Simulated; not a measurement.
The numbers below are computed, except where a source is named.
Gd III, 62 electrons, occupied as [Xe] 4f7 5d1. Code: a radial shooting solver on a logarithmic mesh with Libxc functionals. Model: Dirac Kohn-Sham, PW91, spin-unpolarised, spherical densities, finite nucleus; open shells fill j = l - 1/2 first; Fermi nuclear charge, rms radius 5.1569 fm.

Unscreened Slater integrals over Kohn-Sham orbitals (hartree). Large and small components are both included. Empty in this configuration: 6s1/2.

integral,value
"F0(5d3/2,5d3/2)",0.38551
"F2(5d3/2,5d3/2)",0.19856
"F0(5d3/2,4f7/2)",0.49481
"F2(5d3/2,4f7/2)",0.12461
"G3(5d3/2,4f7/2)",0.049858
"G5(5d3/2,4f7/2)",0.037430
"F0(5d3/2,4f5/2)",0.49557
"F2(5d3/2,4f5/2)",0.12313
"G1(5d3/2,4f5/2)",0.062171
"G3(5d3/2,4f5/2)",0.048524
"F0(5d3/2,5p3/2)",0.45016
"F2(5d3/2,5p3/2)",0.21500
"G1(5d3/2,5p3/2)",0.25311
"G3(5d3/2,5p3/2)",0.15533
"F0(5d3/2,6s1/2)",0.29938
"G2(5d3/2,6s1/2)",0.089222
"F0(4f7/2,4f7/2)",1.0761
"F2(4f7/2,4f7/2)",0.50292
"F4(4f7/2,4f7/2)",0.31387
"F6(4f7/2,4f7/2)",0.22534
"F0(4f7/2,4f5/2)",1.0833
"F2(4f7/2,4f5/2)",0.50658
"F4(4f7/2,4f5/2)",0.31622
"G2(4f7/2,4f5/2)",0.50549
"G4(4f7/2,4f5/2)",0.31557
"G6(4f7/2,4f5/2)",0.22659
"F0(4f7/2,5p3/2)",0.68203
"F2(4f7/2,5p3/2)",0.23549
"G2(4f7/2,5p3/2)",0.12525
"G4(4f7/2,5p3/2)",0.095979
"F0(4f7/2,6s1/2)",0.34038
"G3(4f7/2,6s1/2)",0.014168
"F0(4f5/2,4f5/2)",1.0905
"F2(4f5/2,4f5/2)",0.51036
"F4(4f5/2,4f5/2)",0.31866
"F0(4f5/2,5p3/2)",0.68387
"F2(4f5/2,5p3/2)",0.23388
"G2(4f5/2,5p3/2)",0.12256
"G4(4f5/2,5p3/2)",0.094238
"F0(4f5/2,6s1/2)",0.34070
"G3(4f5/2,6s1/2)",0.013871
"F0(5p3/2,5p3/2)",0.56953
"F2(5p3/2,5p3/2)",0.30668
"F0(5p3/2,6s1/2)",0.32193
"G1(5p3/2,6s1/2)",0.028971
"F0(6s1/2,6s1/2)",0.26227

The calculation behind this took 0.16 s (wall time) on one thread (processor not recorded).
